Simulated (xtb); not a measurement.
Here is a job for xtb.
```
$ xtb mol.xyz --gfn 2 --chrg 1 --opt vtight --json

# file mol.xyz
8

O      0.07507846    -1.20602921    -1.00138555
S     -0.00300720    -0.13240699    -0.11634971
O     -1.35521390     0.44830474     0.02111587
O      0.87901058     1.06777883    -0.51054341
O      0.36025795    -0.42293882     1.39557416
H     -1.87936508     0.63116243    -0.72138995
H      1.80668789     0.89583912    -0.80282621
H      0.16332242    -1.26917677     1.75697795
```

Problem. What is the computed HOMO-LUMO gap (xtb with GFN2-xTB)?

Solution. 8.97 eV

Problem. What is the computed total energy at the end of the optimisation (GFN2-xTB)?

Solution. -20.594170 Ha
